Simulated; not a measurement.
The multiplicity was assumed; other spin states weren't computed.

## Al12C (charge 0, multiplicity 1)

Level of theory: PBE0-D3(BJ)/def2-SVPD // B3LYP-D3(BJ)/def2-SVP.

```yaml
HOMO: -5.49 eV
dipole_moment: 0.00 D
LUMO: -2.40 eV
HOMO–LUMO gap: 3.08 eV
vertical ionisation energy (Delta-SCF): 6.67 eV
vertical electron affinity (Delta-SCF): 1.40 eV
charge on the central atom (Mulliken): -1.94 e
total_energy: -2945.1515 Ha
cost: about 28 core-minutes (a rough figure)
```

```xyz
13

C      0.0001    -0.0002     0.0000
Al    -1.2109     1.9471     1.0961
Al     0.7970     2.3312    -0.6249
Al    -0.7970    -2.3307     0.6246
Al     1.5394    -1.3661     1.4916
Al    -1.5391     1.3658    -1.4914
Al     1.2834     1.2782     1.7828
Al    -0.7521    -0.3377     2.4036
Al     1.2111    -1.9472    -1.0960
Al    -1.2832    -1.2780    -1.7826
Al     0.7524     0.3376    -2.4040
Al     2.4963     0.2834    -0.3802
Al    -2.4971    -0.2833     0.3804
```
